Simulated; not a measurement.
Born–Oppenheimer molecular dynamics of CH₉AlO₂ (13 atoms, charge 0, multiplicity 1). It starts from a rough guess of a transition structure, not a stationary point.

Computed with an electronic-structure code, UKS PBE0-D4/6-31G.

```json
{
 "ensemble": "NVE (velocity Verlet)",
 "time step": "0.5 fs",
 "steps asked": "150",
 "starting velocities drawn for": "100 K",
 "seed": "137076"
}
```

First frame:

```xyz
13
Properties=species:S:1:pos:R:3
Al 0.068 -1.327 0.568
C 1.057 0.724 0.812
H 1.054 -2.405 0.073
H -0.752 -1.626 1.839
H -0.990 0.236 -1.325
O -1.391 -0.931 -0.998
H 0.289 0.983 -0.326
O -0.406 1.367 -1.334
H 0.565 0.613 1.793
H 1.918 0.034 0.804
H 1.493 1.723 0.809
H -1.848 -1.387 -1.697
H -1.056 1.997 -1.018
```

Problem. What does the run give?

Solution. All steps were run.

```
steps done                                               : 150
time covered                                             : 75 fs
mean temperature over the second half                    : 794 K
spread of the potential energy over the second half      : 10.6 meV per atom
mean potential energy of the second half above the start : -75.9 meV per atom
```

The conserved energy stayed within 0.26 meV per atom of its start (net change -0.0076 meV per atom), so the integration is sound. The system heated up, since it started high on the potential surface and ran downhill. A run of 0.075 ps of so small a system gives no equilibrium averages. The orbitals stay closed-shell, which can raise the energy where a bond breaks towards radicals; this wasn't checked here. Limits of this set-up: no polarisation functions.

Problem. What happens to the structure?

Solution. The step under study would form Al1–O6, H5–O8, C2–H7 and break Al1–C2, H5–O6, H7–O8. These pairs go: Al1–O6 2.18 → 1.60 Å, H5–O8 1.27 → 0.92 Å, C2–H7 1.40 → 1.11 Å, Al1–C2 2.29 → 3.30 Å, H5–O6 1.28 → 2.23 Å, H7–O8 1.28 → 2.54 Å. In the last frame they stand as after the step (other bonds may differ from the relaxed reactants and products). It ends as AlH3O + CH4 + H2O. Pairs count as bonded within 1.25 times the sum of covalent radii (0.12 Å more for H–H). Another seed would give other details.

Problem. How do temperature and energy run in time?

Solution. 
```
time (fs)  T (K)  potential energy less start (eV)  conserved less start (meV/atom)
      0.0    100                             0.000                             0.00
      6.0    389                            -0.412                            -0.07
     12.0    688                            -0.837                            -0.06
     18.0    805                            -1.004                            -0.12
     24.0    465                            -0.521                            -0.17
     30.0    506                            -0.576                             0.04
     36.0    945                            -1.203                            -0.09
     42.0    842                            -1.056                            -0.08
     48.0    733                            -0.902                            -0.17
     54.0    700                            -0.855                            -0.15
     60.0    800                            -0.996                            -0.05
     66.0    845                            -1.057                             0.11
     72.0    815                            -1.017                            -0.01
```

Time of the run: 10 min on 1 thread of Arm Neoverse V2, on a shared host, peak memory 0.17 GiB.
